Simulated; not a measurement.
Q: These are the eigenvalues of the occupied orbitals of an atom or ion with whole-number occupations (Ry). All-electron calculation, Dirac Kohn-Sham, LDA (Slater exchange, Perdew-Zunger correlation), spin-unpolarised, spherical densities, point nucleus. Program: a radial shooting solver on a logarithmic mesh with Libxc functionals.

orbital  eigenvalue
1s1/2     -14907.26
2s1/2     -3058.204
2p1/2     -2961.772
2p3/2     -2072.915
3s1/2     -822.0215
3p1/2     -779.8565
3p3/2     -564.0417
3d3/2     -506.3089
3d5/2     -470.6404
4s1/2     -236.8487
4p1/2     -217.1000
4p3/2     -155.2274
4d3/2     -127.0576
4d5/2     -117.3679
4f5/2     -80.41987
4f7/2     -77.55159
5s1/2     -62.69492
5p1/2     -53.98668
5p3/2     -35.96411
5d3/2     -24.03949
5d5/2     -21.54953
6s1/2     -12.00369
6p1/2      -8.83640
5f5/2      -7.40294
5f7/2      -6.86089
6p3/2      -4.91666
6d3/2      -1.43988
7s1/2      -1.15824
6d5/2      -1.12100
7p1/2      -0.50636
7p3/2      -0.20045

Which element is it, and in what charge state? The configuration may be excited. Open shells, if any, are shared by 2j + 1.

A: Z = 114, flerovium, charge 0: Fl in [Rn] 5f14 6d10 7s2 7p2. The list shows which subshells hold electrons but not how many an open one holds; the 1s level, -7453.6 hartree, gives Z - s = 122.1 by -(Z - s)^2/2, which with screening and relativity narrows Z to a few neighbours, and the depths of the outer levels then fix element, charge and occupations together.

The calculation behind this took 0.37 s of wall time on one thread (processor not recorded).
